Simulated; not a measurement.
The numbers below are computed, except where a source is named.
Ionisation of the californium ion Cf2+, [Rn] 5f10, to [Rn] 5f9 as the strength of local exchange is varied. Level of theory: scalar-relativistic Kohn-Sham, Slater X-alpha exchange (alpha = 2/3 is LDA exchange), no correlation, spin-polarised, spherical densities, finite nucleus; open shells are filled with parallel spins first (spin-orbit coupling, left out, can overturn this in heavy ions); Fermi nuclear charge, rms radius 5.84 fm (estimated from 0.836 A^(1/3) + 0.57 fm) (a radial shooting solver on a logarithmic mesh with Libxc functionals).

alpha  E(Cf2+) (hartree)  exchange (hartree)  IE (eV)  -e of the level emptied (eV)  <r> of it (bohr)
0.667        -32886.2323           -503.6032   22.543                   15.689 (5f)             1.206
0.702        -32912.9129           -530.4836   23.269                   16.341 (5f)             1.197
0.905        -33068.1108           -687.2728   27.750                   20.429 (5f)             1.147
0.945        -33098.7821           -718.3445   28.685                   21.293 (5f)             1.138
0.995        -33137.1631           -757.2660   29.878                   22.399 (5f)             1.127

NIST Atomic Spectra Database: 22.4 +/- 0.4 eV (semi-empirical). The central value is not met in this range of alpha. Open shells are spherical and high-spin; term and fine-structure splittings are not resolved. Spin-orbit splitting is averaged out at the scalar-relativistic level.

Time and hardware: 10 timed runs behind this took 0.33 to 0.36 s of wall time each (median 0.34 s), on one thread (processor not recorded).
